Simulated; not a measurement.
CH₃S (SMILES C[S-]), charge -1, singlet, geometry from GFN2-xTB.

The program was given this input:
Input:
```yaml
crystal:
  periodic: [false, false, false]
  atoms:
    - {symbol: C, position_ang: [-0.03158867, 1.10849493, 0.00618882]}
    - {symbol: S, position_ang: [0.01982142, -0.69556393, -0.00388339]}
    - {symbol: H, position_ang: [-1.06837494, 1.46368151, -0.03291479]}
    - {symbol: H, position_ang: [0.43481506, 1.50121040, 0.91770101]}
    - {symbol: H, position_ang: [0.50594923, 1.51316136, -0.85978488]}
basis:
  gaussian:
    orbitals: 6-31G__.json
hamiltonian:
  xc: pbe0
total_charge: -1
magnetization: {spin_polarized: false}
correlation: {method: ccsd_t}
```
The basis file holds 6-31G** in the JSON format of the Basis Set Exchange.

**Question.** Predict the total energy from CCSD(T) on PBE0/6-31G**.

**Answer.** -437.4253 Eh

**Question.** Give the number of basis functions at the level CCSD(T) on PBE0/6-31G**.

**Answer.** 49

**Question.** What is the computed coupled-cluster correlation energy (without the perturbative part) (CCSD(T) on PBE0/6-31G**)?

**Answer.** -0.3054 Eh

**Question.** What T1 diagnostic does CCSD(T) on PBE0/6-31G** give?

**Answer.** 0.007

6-31G** has no diffuse functions, which anions need, so the total energy would fall noticeably in a basis that has them.
